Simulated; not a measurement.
Results of a calculation; reference values are marked as such.
Correlation energies from several functionals, in hartree. Species: Te+ [Kr] 4d10 5s2 5p3; Ac+ [Rn] 7s2; N3+ [He] 2s2. Code: a radial shooting solver on a logarithmic mesh with Libxc functionals. Model: non-relativistic Kohn-Sham, LDA (Slater exchange, Perdew-Wang correlation), spin-polarised, spherical densities, point nucleus. Every spin shell is full or empty, so the densities are truly spherical. Functionals are evaluated on that one density, not self-consistently.

| functional | Te+ | Ac+ | N3+ |
|---|---|---|---|
| PW92 | -4.8961 | -9.2526 | -0.29172 |
| PZ | -4.8929 | -9.2642 | -0.29130 |
| Chachiyo | -4.8312 | -9.1554 | -0.28579 |
| P86 | -3.1001 | -6.1489 | -0.11413 |
| AM05 | -4.5659 | -8.7299 | -0.25588 |
| OP (B88) | -2.5030 | -4.6909 | -0.12844 |
| SCAN | -2.7321 | -5.5129 | -0.099936 |
| r2SCAN | -2.7495 | -5.5333 | -0.10025 |
| B95 | -3.3356 | -6.8207 | -0.12466 |

Run times: 3 timed runs behind this took 0.12 to 0.46 s of wall time each, on one thread (processor not recorded).
